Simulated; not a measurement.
Reactions of CH7AlClNSi (`[CH3][AlH][NH][SiH2]Cl`).

Isolated molecules relaxed with PBE0-D4/def2-TZVP; ΔE leaves out vibrations. CBS: MP2 limit from def2 TZ/QZ plus the TZ coupled-cluster correction, frozen cores. This one scheme is used for every species, atoms too. Functionals use def2-TZVPP. Open shells (•) are unrestricted, without spin–orbit coupling. Spin–orbit coupling would lower the free atoms: a little for Al, C, Cl, Si. Elements past krypton have def2 core potentials. Bonds to W, Zr are less sure, by a few kJ/mol each and by 10 to 20 or more in all where they break to atoms, as the def2 sets lack core-valence functions. Each species was taken in one conformer, which may not be the lowest.

| reaction | HF/CBS(def2) (kJ/mol) | ωB97X-V (kJ/mol) |
| --- | --- | --- |
| `[CH3][AlH][NH][SiH2]Cl` + `C[NH][Zr]([NH]C)([NH]C)[NH]C` → `C[NH][Zr]([NH]C)([NH]C)[N](C)C` + `[AlH2][NH][SiH2]Cl` | 70 | 64 |
| `[CH3][AlH][NH][SiH2]Cl` + `C[N]=[W]([OH])(=[N]C)[O]C` → `C[N]=[W](=[N]C)([O]C)[O]C` + `[AlH2][NH][SiH2]Cl` | 80 | 90 |
| `[CH3][AlH][NH][SiH2]Cl` + CH₄ → `[CH3][AlH][NH][SiH2]C` + HCl | 126 | 117 |
| `[CH3][AlH][NH][SiH2]Cl` → `[CH2]` (triplet) + `[AlH2][NH][SiH2]Cl` | 327 | 489 |
| `[CH3][AlH][NH][SiH2]Cl` → `C[SiH](N)[AlH][Cl]` | 64 | 55 |
| `[CH3][AlH][NH][SiH2]Cl` → `[NH2][AlH][CH]([SiH3])Cl` | 254 | 232 |
| `[CH3][AlH][NH][SiH2]Cl` → `[NH2][AlH][CH2][SiH2]Cl` | 63 | 48 |
| `[CH3][AlH][NH][SiH2]Cl` + H₂ → `[AlH2][NH][SiH2]Cl` + CH₄ | -47 | -26 |
| `[CH3][AlH][NH][SiH2]Cl` → Al• + C• + Cl• + 7 H• + N• + Si• | 3031 | 4081 |

(1) Give the CCSD(T)/CBS values in the same order. (An estimate is asked.)

Largest T1 diagnostic: 0.018, for `C[N]=[W]([OH])(=[N]C)[O]C`.

## Answers

(1) Computed: 67, 97, 116, 481, 59, 234, 49, -22, 4066 kJ/mol.

Wall-clock times of runs on species here (2 to 28 atoms): PBE0-D4/def2-TZVP vibrational analysis (6 runs), 0.15 s to 2.4 min each on 2 to 4 threads; CCSD(T)/def2-TZVPP single point (14 runs), 0.1 s to 6.8 min each on 2 to 4 threads, plus one NVIDIA H100 GPU for 4 of the runs. They ran on various AMD EPYC, Arm Neoverse and Intel Xeon processors (where recorded). Some hosts and some GPUs were shared, and the program was a development build.
